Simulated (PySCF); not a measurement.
Highest harmonic wavenumber (cm⁻¹) of eight silicon and germanium compounds: PBE-D3(BJ) beside B3LYP-D3(BJ), computed with PySCF for isolated molecules in the bases named; differences from unrounded values. The eight are the first of their class met in an unordered collection, after screening for sound electronic states; none was chosen by its value. Each level has its own optimised geometry.

```
molecule                                            basis  B3LYP-D3(BJ)
-----------------------------------------------  --------  ------------
GeH7NSSi, SMILES N[SiH2][S][GeH3]                def2-SVP          3674
CH₇ClO₂Si₂, SMILES OC[SiH2]O[SiH2]Cl             def2-SVP          3791
C₃H₈OSi₂, SMILES O[Si@@H]1CC=C[SiH2]1            def2-SVP          3876
B(Cl)(Me)(SiH3) (CH6BClSi), SMILES CB([SiH3])Cl  def2-SVP          3128
C₃H₄O₂Si, SMILES C1C(=O)[SiH2]C1=O               def2-SVP          3080
C₂H₁₃NSi₃, SMILES C[Si@H](C[SiH3])[SiH2]N        def2-SVP          3640
C4H7NSi, SMILES [SiH2](C(=C)C#C)N                def2-SVP          3649
C₂H₂O₃Si, SMILES C1(OC(=O)[SiH2]1)=O             def2-SVP          2277
```

Task: Estimate the PBE-D3(BJ) values and say how PBE-D3(BJ) differs from B3LYP-D3(BJ) over the set. (The exact figures need the calculation; the answer reports its results.)

Result: 
```csv
molecule,PBE-D3(BJ),difference
"GeH7NSSi, SMILES N[SiH2][S][GeH3]",3590,-84
"CH₇ClO₂Si₂, SMILES OC[SiH2]O[SiH2]Cl",3628,-162
"C₃H₈OSi₂, SMILES O[Si@@H]1CC=C[SiH2]1",3765,-111
"B(Cl)(Me)(SiH3) (CH6BClSi), SMILES CB([SiH3])Cl",3079,-48
"C₃H₄O₂Si, SMILES C1C(=O)[SiH2]C1=O",3017,-64
"C₂H₁₃NSi₃, SMILES C[Si@H](C[SiH3])[SiH2]N",3559,-80
"C4H7NSi, SMILES [SiH2](C(=C)C#C)N",3568,-80
"C₂H₂O₃Si, SMILES C1(OC(=O)[SiH2]1)=O",2212,-65
```
PBE-D3(BJ) lies below B3LYP-D3(BJ) in 8 and above it in 0 of the eight; the mean signed difference is -87 and the largest -162 cm⁻¹.
